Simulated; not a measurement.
The numbers below are computed, except where a source is named.
I+, 52 electrons, occupied as [Kr] 4d10 5s2 5p4 (the NIST ground configuration). Code: a radial shooting solver on a logarithmic mesh with Libxc functionals. Model: Dirac Kohn-Sham, PBE, spin-unpolarised, spherical densities, point nucleus; open shells are shared between the two j in proportion to 2j + 1; speed of light set to 411.108 atomic units (3 times the physical value, a model run).

Normalised radial functions P(r) = r R(r) (large component), r in bohr:

```
   r/bohr * 5p1/2, o 5p3/2 (the largest magnitude, 0.742, reaches the edge; | marks zero, & curves that meet)
 0.003437                             &
 0.003937                             &
 0.004547                             &
 0.005252                             &
 0.006065                             &
 0.007004                             &
 0.008089                             &
 0.009268                             |&
   0.0107                             |&
  0.01236                             |&
  0.01428                             |&
  0.01649                             | &
  0.01904                             | &
  0.02199                             | &
  0.02519                             |  &
  0.02909                             |  &
   0.0336                             |   &
   0.0388                             |    &
  0.04481                             |    &
  0.05176                             |    &
   0.0593                             |     &
  0.06848                             |     &
  0.07909                             |    &
  0.09134                             |   &
   0.1055                             | &
   0.1218                             &
   0.1396                           & |
   0.1612                        &    |
   0.1861                      &      |
    0.215                     &       |
   0.2483                     &       |
   0.2867                      o*     |
   0.3285                          &  |
   0.3794                             |&
   0.4381                             |     &
    0.506                             |         &
   0.5844                             |            &
   0.6749                             |            &
   0.7794                             |        *o
    0.893                             |   &
    1.031                          &  |
    1.191                  &          |
    1.375           &                 |
    1.588     &                       |
    1.835  &                          |
    2.102  &                          |
    2.427    &                        |
    2.803        &                    |
    3.237             &               |
    3.739                 &           |
    4.318                     o*      |
    4.947                        o*   |
    5.713                           & |
    6.598                            &|
     7.62                             &
```

5p1/2: eigenvalue -15.432 eV, 3 radial nodes at r = 0.122, 0.367, 0.969 bohr, <r> = 2.33 bohr, 90 % of the charge inside 3.45 bohr. 5p3/2: eigenvalue -15.315 eV, 3 radial nodes at r = 0.123, 0.368, 0.972 bohr, <r> = 2.34 bohr, 90 % of the charge inside 3.46 bohr.

Cost: the run behind this took 0.18 s of wall time on one thread (processor not recorded).
